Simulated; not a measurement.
Md73+, 28 electrons, occupied as [Ar] 3d10.

All-electron calculation, Dirac Kohn-Sham, exchange-only PBE, spin-unpolarised, spherical densities, finite nucleus; Fermi nuclear charge, rms radius 5.89 fm (estimated from 0.836 A^(1/3) + 0.57 fm). Program: a radial shooting solver on a logarithmic mesh with Libxc functionals.

Energy parts (hartree):
part                   energy
total             -30598.5654
kinetic            40826.5826
electron-nucleus  -75238.6422
Hartree             4181.9523
exchange            -368.4581

Orbitals (lengths in bohr, moments of r in powers of bohr; r(max) is where P^2 peaks; r(90%) holds 90 % of the orbital's charge):
| orbital | occ. | eigenvalue (hartree) | r(max) | r(90%) | <r> |
|---|---|---|---|---|---|
| 1s1/2 | 2 | -5548.414 | 0.006777 | 0.0221 | 0.01181 |
| 2s1/2 | 2 | -1224.449 | 0.04177 | 0.0774 | 0.04853 |
| 2p1/2 | 2 | -1193.640 | 0.02885 | 0.0663 | 0.03865 |
| 2p3/2 | 4 | -965.8064 | 0.03899 | 0.0815 | 0.05010 |
| 3s1/2 | 2 | -445.3532 | 0.1175 | 0.184 | 0.1248 |
| 3p1/2 | 2 | -431.5054 | 0.1078 | 0.176 | 0.1162 |
| 3p3/2 | 4 | -375.1013 | 0.1269 | 0.202 | 0.1352 |
| 3d3/2 | 4 | -354.3294 | 0.09645 | 0.179 | 0.1155 |
| 3d5/2 | 6 | -343.3166 | 0.1014 | 0.185 | 0.1210 |

The highest occupied level is 3d5/2 at -9342.1 eV. The electron density at the nucleus is 1.311e+07 e/bohr^3.

The run behind this took 0.09 s of wall time on one thread (processor not recorded).
